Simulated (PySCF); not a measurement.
A survey of ²⁹Si NMR shifts

[PySCF: shielding tensors at PBE0/pcSseg-1 (GIAO); geometry: GFN2-xTB; in vacuum; single conformer; relativity neglected; equivalent nuclei averaged]

Shieldings were converted by a linear fit to measured shifts: ²⁹Si: δ = 279.94 − 0.822σ (rms 8.9 ppm, 72 shifts, 25.8 ppm with the 6 outliers that the fit left out vs TMS, solution or neat liquid). A few per cent of atoms miss by over 2 rms, more outside the fitted compound classes.

Question: Give the ²⁹Si shifts of `CC(C)O[SiH2]C/C=C/Cl`, `[SiH3][C@@H]1CC[Si@H]1[SiH2]Cl`, `CC[Si@@H]1CC[C@H](Cl)CO1`, `C=C[C@@H](Cl)[Si@@H](O)CCC`.

Answer: 
```
                                              compound                                              environment  δ (ppm)
                                  CC(C)O[SiH2]C/C=C/Cl                              silicon bonded to C, O, 2 H    -28.7
[SiH3:1][C@@H:2]1[CH2:3][CH2:4][Si@H:5]1[SiH2:6][Cl:7]  Si5: silicon bonded to 2 C, Si, H, in a 4-membered ring    -26.3
[SiH3:1][C@@H:2]1[CH2:3][CH2:4][Si@H:5]1[SiH2:6][Cl:7]                       Si6: silicon bonded to Cl, Si, 2 H    -35.7
[SiH3:1][C@@H:2]1[CH2:3][CH2:4][Si@H:5]1[SiH2:6][Cl:7]                            Si1: silicon bonded to C, 3 H    -62.6
                              CC[Si@@H]1CC[C@H](Cl)CO1        silicon bonded to 2 C, O, H, in a 6-membered ring     -9.9
                            C=C[C@@H](Cl)[Si@@H](O)CCC                              silicon bonded to 2 C, O, H    -14.8
```

Cost: 4 timed runs behind this (PBE0/pcSseg-1 NMR shielding; inputs of 18 to 22 atoms) took 49 to 92 s of wall time each, on one thread of various Arm Neoverse and Intel Xeon processors. The hosts were shared with other jobs, which can slow a run.
